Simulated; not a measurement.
Reaction (substitution at a C–C bond): `CCCCNC` + `S[SiH2]Cl` → `CCS[SiH2]Cl` + `CCNC`

Program: an electronic-structure code. Geometries: PBE0-D4/def2-TZVP. ΔE: electronic, gas phase. CCSD(T)/CBS adds triple-zeta CCSD(T) − MP2 to the extrapolated MP2 energy (def2 sets, frozen cores). DFT in def2-TZVPP. Each species was taken in one conformer, which may not be the lowest.

`CCCCNC`:

```xyz
19

C     0.528    1.745   -1.422
C     0.224    1.758    0.066
C     0.884    0.621    0.838
C     0.476   -0.771    0.389
N    -0.955   -0.967    0.476
C    -1.372   -2.293    0.086
H     0.107    2.623   -1.917
H     0.103    0.863   -1.907
H     1.607    1.744   -1.609
H    -0.858    1.710    0.213
H     0.557    2.708    0.498
H     0.656    0.729    1.906
H     1.974    0.701    0.753
H     0.769   -0.928   -0.656
H     1.039   -1.519    0.976
H    -1.264   -0.773    1.422
H    -1.162   -2.443   -0.977
H    -0.865   -3.103    0.638
H    -2.449   -2.403    0.227
```

`S[SiH2]Cl`:

```xyz
6

S     0.957   -0.967    1.028
Si    0.042    0.391   -0.320
Cl   -1.606    1.321    0.477
H    -0.045   -1.861    0.965
H    -0.416   -0.299   -1.545
H     1.067    1.416   -0.605
```

`CCS[SiH2]Cl`:

```xyz
12

C     0.940   -1.164    0.736
C     0.940    0.346    0.637
S     0.664    0.982   -1.056
Si   -1.413    0.698   -1.269
Cl   -2.477    1.742    0.155
H     1.165   -1.472    1.761
H     1.690   -1.600    0.074
H    -0.031   -1.583    0.466
H     1.912    0.757    0.916
H     0.199    0.798    1.298
H    -1.830   -0.714   -1.107
H    -1.760    1.213   -2.611
```

`CCNC`:

```xyz
13

C    -1.855   -0.096   -0.129
C    -0.396    0.003   -0.518
N     0.448    0.163    0.647
C     1.856    0.201    0.329
H    -2.163    0.788    0.434
H    -2.490   -0.186   -1.012
H    -2.035   -0.975    0.498
H    -0.243    0.877   -1.162
H    -0.111   -0.877   -1.124
H     0.262   -0.587    1.302
H     2.444    0.265    1.247
H     2.210   -0.670   -0.249
H     2.073    1.095   -0.263
```

```json
{"level": "PBE0", "ΔE (kcal/mol)": "0.6"}
{"level": "HF/def2-TZVPP", "ΔE (kcal/mol)": "1.6"}
{"level": "MP2/def2-TZVPP", "ΔE (kcal/mol)": "1.2"}
{"level": "SCS-MP2/def2-TZVPP", "ΔE (kcal/mol)": "1.3"}
```

(1) What does CCSD(T)/CBS give? (Best estimate.)

Largest T1 diagnostic among the species: 0.010.

## Answers

(1) Computed: +0.9 kcal/mol. The listed levels differ from it by -0.3, 0.7, 0.3, 0.4 kcal/mol.

From PBE to PBE0 (25 % exact exchange), in def2-TZVPP and without D4, ΔE moves by +0.7 kcal/mol.

CCSD(T)/CBS has its own doubt, a few kJ/mol and more with outer-core shells, so smaller differences from it don't rank the levels.

Wall times of runs on species here (6 to 19 atoms): PBE0-D4/def2-TZVPP single point (4 runs), 1.6 to 4.3 s each on 2 to 4 threads, plus one NVIDIA H100 GPU for one of the runs; PBE0-D4/def2-TZVP relaxation (4 runs), 10 to 63 s each on 2 to 4 threads, plus one NVIDIA H100 GPU for one of the runs; CCSD(T)/def2-TZVPP single point (4 runs), 8 s to 4.1 min each on 2 to 4 threads, plus one NVIDIA H100 GPU for one of the runs; PBE0-D4/def2-TZVP vibrational analysis (2 runs), 44 s to 2 min each on 2 to 4 threads. They ran on AMD EPYC 7R13 or Arm Neoverse V2 (where recorded). Some hosts and some GPUs were shared, and the program was a development build.
